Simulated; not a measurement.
Input:

Input:
```yaml
crystal:
  periodic: [false, false, false]
  atoms:
    - {symbol: In, position_ang: [-0.00000000, -0.00000000, -0.61884241]}
    - {symbol: Cl, position_ang: [0.00000000, 0.00000000, 1.78372224]}
basis:
  gaussian:
    orbitals: def2-TZVPD
hamiltonian:
  xc: {name: wB97M-V}
total_charge: -1
magnetization: {spin_polarized: true, initial_magnetization: 1}
```

Problem. Predict the final energy.

Solution. -650.36490 Eh (wB97M-V/def2-TZVPD). The basis has 102 functions.

This state (charge -1, doublet) is run at the relaxed geometry of the species with charge 0 and multiplicity 3.
